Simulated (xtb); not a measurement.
The xtb input:
```
$ xtb mol.xyz --gfn 2 --uhf 1 --opt vtight --json

# file mol.xyz
5

O      0.03682750     0.02595026     1.76140369
Si    -0.03649916     0.07723689     0.24393123
Cl     1.78186495    -0.58943361    -0.74381029
Cl    -0.34745702     1.74008150    -0.61914127
Cl    -1.49450071    -1.22451889    -0.68575376
```

Task: What does this run give for the dipole moment, total energy at the end of the optimisation?

Result: 
The dipole moment comes out as 2.60 D. The total energy at the end of the optimisation is -19.5211 Eh.
